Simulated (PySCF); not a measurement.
The vertical singlet excitations below were computed for one of the candidates. Method: TDDFT wB97X-D/def2-SVPD, vertical, gas phase, core orbitals frozen in the response (PySCF). Geometries: GFN2-xTB, one conformer each.

```
state  E (eV)       f   main configurations (H = HOMO, L = LUMO)
   S1    6.21  0.0066                                H→L+1 (93%)
   S2    6.56   0.105                                  H→L (74%)
   S3    7.04   0.070        H→L+2 (25%), H-1→L (16%), H→L (12%)
   S4    7.13   0.093       H→L+2 (44%), H-1→L (16%), H-5→L (8%)
   S5    7.35   0.014                              H-1→L+1 (79%)
   S6    7.47   0.013    H→L+4 (18%), H-6→L (11%), H-2→L+1 (10%)
   S7    7.60   0.049  H-2→L+1 (16%), H-1→L (16%), H-1→L+2 (12%)
   S8    7.79   0.035                H-2→L+1 (52%), H-2→L+2 (9%)
```

Question: Which structure fits? All have the formula C4H8FNSi2.
A. `[SiH2]1[Si@@H](C#N)[C@@H](F)CC1`
B. `[C@H]1(C[SiH2][SiH2][C@H]1C#N)F`
C. `[SiH2]1C[C@H]([C@@H]([SiH2]1)F)C#N`
D. `N#C[C@@H]1C[SiH2][SiH2][C@@H]1F`
E. `N#C[Si@@H]1CCC[Si@@H]1F`

Answer: A. Its S1 lies at 6.21 eV; the nearest of the others has S1 at 6.56 eV. S1 is HOMO→LUMO+1 (93%). Löwdin shares by element: HOMO silicon 41%, carbon 16% or more, fluorine 9% (atoms not listed hold the other 34%); LUMO silicon 42%, carbon 17% or more, nitrogen 14% (atoms not listed hold the other 27%). At the same level the other candidates give, for their lowest levels:
- `N#C[Si@@H]1CCC[Si@@H]1F`: 5.65 eV (f 0.021); 6.66 eV (f 0.054); 6.90 eV (f 0.015); 7.02 eV (f 0.030); 7.17 eV (f 0.121); T1 5.06 eV; HOMO -9.98, LUMO 0.31 eV
- `N#C[C@@H]1C[SiH2][SiH2][C@H]1F`: 6.56 eV (f 0.012); 6.96 eV (f 0.092); 7.54 eV (f 0.003); 7.66 eV (f 0.006); 7.73 eV (f 0.108); T1 5.99 eV; HOMO -10.08, LUMO 1.12 eV
- `N#C[C@@H]1C[SiH2][SiH2][C@@H]1F`: 6.69 eV (f 0.011); 6.88 eV (f 0.098); 7.51 eV (f 0.005); 7.62 eV (f 0.012); 7.78 eV (f 0.203); T1 6.03 eV; HOMO -10.24, LUMO 1.03 eV
- `N#C[C@@H]1[SiH2][SiH2]C[C@H]1F`: 6.81 eV (f 0.016); 6.97 eV (f 0.100); 7.40 eV (f 0.015); 7.71 eV (f 0.066); 7.82 eV (f 0.114); T1 6.13 eV; HOMO -10.15, LUMO 1.11 eV
Triplets come from the Tamm–Dancoff approximation.

Run times: 5 timed runs behind this (TDDFT wB97X-D/def2-SVPD; inputs of 16 atoms) took 66 s to 2.1 min of wall time each (median 2.1 min), on one thread of Arm Neoverse V1 or Intel Xeon Platinum 8488C (where recorded). Some hosts were shared, so the times are rough.
